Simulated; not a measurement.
Reactions of `O=[C](O)[GeH3]`.

Gas-phase electronic energies from the program, PBE0-D4/def2-TZVP geometries. CCSD(T)/CBS adds triple-zeta CCSD(T) − MP2 to the extrapolated MP2 energy (def2 sets, frozen cores). This one scheme is used for every species. DFT in def2-TZVPP. B3LYP here is the variant with VWN-RPA as its local correlation; programs differ in this. def2 core potentials past Kr. For Ge, I outer-core shells are correlated without core-valence functions, which leaves a few kJ/mol of doubt a bond. Scalar relativity is left out up to krypton. Each species was taken in one conformer, which may not be the lowest.

```csv
reaction,ωB97M-V (kJ/mol),B3LYP-D4 (kJ/mol)
`O=[C](O)[GeH3]` → GeH₄ + carbon dioxide,-28,-37
`O=[C](O)[GeH3]` + H₂O → `O=C(O)O` + GeH₄,-29,-26
`O=[C](O)[GeH3]` → `O=C[O][GeH3]`,-53,-53
`O=[C](O)[GeH3]` + `C=CN[SiH2]Cl` → `C=C[N]([GeH3])[SiH2]Cl` + `O=CO`,-27,-26
`O=[C](O)[GeH3]` + HI → `[GeH3][I]` + `O=CO`,-102,-102
`O=[C](O)[GeH3]` + `O[SiH2]O` → `O[SiH2][O][GeH3]` + `O=CO`,-55,-57
`O=[C](O)[GeH3]` + `CN[SiH2]O` → `C[N]([GeH3])[SiH2]O` + `O=CO`,-26,-26
`O=[C](O)[GeH3]` + HCl → `[Cl][GeH3]` + `O=CO`,-92,-92
`O=[C](O)[GeH3]` → `[OH][GeH]1[CH2][O]1`,58,65
```

Problem. Give the CCSD(T)/CBS values in the same order. (Best estimate.)

Solution. Computed: -28, -16, -54, -34, -103, -56, -31, -89, 40 kJ/mol.

Largest T1 diagnostic: 0.018, for `O=C=O`.

Wall times of runs on species here (2 to 14 atoms): PBE0-D4/def2-TZVPP single point (18 runs), 0.2 to 9 s each on 2 to 4 threads, plus one NVIDIA H100 GPU for 2 of the runs; PBE0-D4/def2-TZVP vibrational analysis (16 runs), 0.8 s to 2.4 min each on 2 to 4 threads. They ran on various AMD EPYC, Arm Neoverse and Intel Xeon processors (where recorded). Some hosts and some GPUs were shared, so the times are rough. The program was a development build.
